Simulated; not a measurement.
The numbers below are computed, except where a source is named.
Ni, configuration [Ar] 3d8 4s1 4d1 (not the ground configuration).

Code: a radial shooting solver on a logarithmic mesh with Libxc functionals. Model: non-relativistic Kohn-Sham, PW91, spin-polarised, spherical densities, point nucleus; open shells are filled with parallel spins first.

Energy parts (hartree):
| part | energy |
|---|---|
| total | -1508.14673 |
| kinetic | 1507.01708 |
| electron-nucleus | -3593.86682 |
| Hartree | 641.68796 |
| exchange-correlation | -62.98494 |

Orbitals (lengths in bohr, moments of r in powers of bohr; r(max) is where P^2 peaks; r(90%) holds 90 % of the orbital's charge):
orbital  occ.  eigenvalue (hartree)  r(90%)     <r^2>   r(max)   <1/r>
1s up       1             -298.7523  0.0977  0.004030  0.03614   27.51
1s down     1             -298.7507  0.0977  0.004030  0.03614   27.51
2s up       1             -35.60710   0.384   0.07274   0.2076   5.947
2s down     1             -35.56479   0.384   0.07263   0.2076   5.952
2p up       3             -31.11432   0.354   0.05757   0.1661   5.908
2p down     3             -31.08254   0.354   0.05747   0.1660   5.912
3s up       1              -4.21399    1.12    0.6494   0.6473   1.887
3s down     1              -4.13040    1.13    0.6511   0.6478   1.883
3p up       3              -2.84379    1.21    0.7228   0.6499   1.759
3p down     3              -2.76084    1.21    0.7255   0.6507   1.755
3d up       5              -0.58218    1.72     1.278   0.6268   1.381
3d down     3              -0.50009    1.74     1.313   0.6297   1.372
4s up       1              -0.38266    3.84     7.515    2.142  0.5070
4s down     0              -0.32266    3.95     7.929    2.174  0.4934
4d up       1              -0.02901    14.1     101.4    8.496  0.1299

The highest occupied level is 4d up at -0.789 eV. The configuration is held as typed, so some empty levels lie below it. Virial ratio -V/T = 2.00075. Spin moment in Bohr magnetons: 4.

Timing: the run behind this took 0.26 s of wall time on one thread of Arm Neoverse N1. The host was shared, so the time is rough.
